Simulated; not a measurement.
Species: Ar IV. Configuration: [Ne] 3s2 3p3. All-electron calculation, non-relativistic Kohn-Sham, LDA (Slater exchange, Perdew-Wang correlation), spin-polarised, spherical densities, point nucleus; open shells are filled with parallel spins first. Program: a radial shooting solver on a logarithmic mesh with Libxc functionals.

Normalised radial functions P(r) = r R(r), r in bohr:

```
   r/bohr * 2s up, o 3d up (the largest magnitude, 1.6, reaches the edge; | marks zero, & curves that meet)
 0.006531                             o   *
 0.008303                             o    *
  0.01056                             o     *
  0.01353                             o      *
   0.0172                             o        *
  0.02186                             o         *
  0.02779                             o           *
  0.03561                             o            *
  0.04527                             o            *
  0.05755                             o           *
  0.07316                             o         *
  0.09375                             o     *
   0.1192                             &
   0.1515                     *       |o
   0.1926             *               |o
   0.2468      *                      | o
   0.3138  *                          |  o
   0.3989   *                         |    o
   0.5071       *                     |     o
   0.6498               *             |        o
    0.826                     *       |          o
     1.05                          *  |            o
    1.335                            *|            o
    1.711                             *           o
    2.175                             *         o
    2.765                             *     o
    3.514                             *  o
    4.504                             *o
    5.725                             &
```

2s up: eigenvalue -341.82 eV, 1 radial node at r = 0.118 bohr, <r> = 0.417 bohr, 90 % of the charge inside 0.652 bohr. 3d up (empty): eigenvalue -29.291 eV, 0 radial nodes, <r> = 1.63 bohr, 90 % of the charge inside 2.59 bohr.

Run time: the calculation behind this took 0.14 s (wall time) on one thread (processor not recorded).
